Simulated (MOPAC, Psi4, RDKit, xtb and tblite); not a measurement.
Relaxed torsion scan: C5H10O, SMILES CC/C=C\OC. Scanned: dihedral C1–C2–C3–C4; all other coordinates were relaxed at GFN2-xTB. Points at φ and −φ are mirror images. Heavy atoms are numbered in the order of the SMILES CC/C=C\OC, hydrogens after them in the order of the atoms that carry them; the mirror image has the same energies with the sign of each dihedral reversed.

- MMFF94 // GFN2-xTB (RDKit)
- GFN2-xTB (xtb and tblite)
- PM6, restricted, heats of formation // GFN2-xTB (MOPAC)
- PBE-D3(BJ)/def2-TZVP // GFN2-xTB (Psi4)

Energies relative to the lowest point of each profile, in kcal/mol; the last columns give the difference from PBE-D3(BJ):

```tsv
φ / °	MMFF94	GFN2-xTB	PM6	PBE-D3(BJ)/def2-TZVP	MMFF94 − PBE-D3(BJ)/def2-TZVP	GFN2-xTB − PBE-D3(BJ)/def2-TZVP	PM6 − PBE-D3(BJ)/def2-TZVP
-165	1.6	0.6	0.0	0.6	1.0	0.0	-0.6
-150	1.0	0.3	0.1	0.3	0.7	0.0	-0.2
-135	0.3	0.1	0.2	0.1	0.3	0.0	0.1
-120	0.0	0.0	0.3	0.0	0.0	0.0	0.3
-105	0.2	0.1	0.5	0.1	0.1	0.0	0.5
-90	0.8	0.3	0.7	0.3	0.5	0.1	0.5
-75	1.6	0.7	0.9	0.6	1.0	0.1	0.3
-60	2.5	1.1	1.1	1.2	1.3	-0.1	0.0
-45	3.0	1.6	1.6	1.8	1.2	-0.2	-0.2
-30	2.5	1.9	2.1	2.2	0.3	-0.3	-0.1
-15	1.8	2.0	2.4	2.3	-0.5	-0.4	0.1
0	1.5	2.0	2.4	2.4	-0.9	-0.4	0.0
15	1.8	2.0	2.4	2.3	-0.5	-0.4	0.1
30	2.5	1.9	2.1	2.2	0.3	-0.3	-0.1
45	3.0	1.6	1.6	1.8	1.2	-0.2	-0.2
60	2.5	1.1	1.1	1.2	1.3	-0.1	0.0
75	1.6	0.7	0.9	0.6	1.0	0.1	0.3
90	0.8	0.3	0.7	0.3	0.5	0.1	0.5
105	0.2	0.1	0.5	0.1	0.1	0.0	0.5
120	0.0	0.0	0.3	0.0	0.0	0.0	0.3
135	0.3	0.1	0.2	0.1	0.3	0.0	0.1
150	1.0	0.3	0.1	0.3	0.7	0.0	-0.2
165	1.6	0.6	0.0	0.6	1.0	0.0	-0.6
180	1.9	0.7	0.0	0.7	1.2	0.0	-0.7
```

MMFF94 is furthest from PBE-D3(BJ)/def2-TZVP at -60 (1.3 kcal/mol, above); its mean absolute difference over the points is 0.7 kcal/mol.

GFN2-xTB is furthest from PBE-D3(BJ)/def2-TZVP at 0 (-0.4 kcal/mol, below); its mean absolute difference over the points is 0.1 kcal/mol.

PM6 is furthest from PBE-D3(BJ)/def2-TZVP at 180 (-0.7 kcal/mol, below); its mean absolute difference over the points is 0.3 kcal/mol.
